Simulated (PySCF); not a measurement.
**Finite-field polarisability of C⁺ (carbon, charge +1)**

[He] 2s2 2p1, 2P determinant. Calculation: PySCF 2.14, in aug-cc-pVTZ with one added diffuse shell each of s, p, d, f type (6s5p4d3f, 62 functions); the non-relativistic Hamiltonian (point nucleus). Frozen: 1s2. Energy changes in a uniform field (μhartree):

```json
{"axis": "x", "F (au)": "0.0056", "HF": "-99.977", "MP2": "-89.712", "CCSD": "-88.987", "CCSD(T)": "-89.014"}
{"axis": "x", "F (au)": "0.0112", "HF": "-399.899", "MP2": "-359.049", "CCSD": "-356.019", "CCSD(T)": "-356.125"}
{"axis": "y", "F (au)": "0.0057", "HF": "-99.953", "MP2": "-94.980", "CCSD": "-91.677", "CCSD(T)": "-91.658"}
{"axis": "y", "F (au)": "0.0114", "HF": "-399.879", "MP2": "-380.018", "CCSD": "-366.824", "CCSD(T)": "-366.749"}
```

By symmetry the remaining axis equals x.

Q: Derive α along x at CCSD(T) from the two fields.

A: With ΔE = −αF²/2 − γF⁴/24, α = −(16 ΔE(F) − ΔE(2F))/(6F²) = 5.677 bohr³.

Q: And the mean polarisability at each level?

A: The components xx, yy, zz at CCSD(T) are 5.677, 5.642, 5.677, the third axis being equal by symmetry to one of the two computed. Means: HF 6.302, MP2 5.762, CCSD 5.664, CCSD(T) 5.665 bohr³.
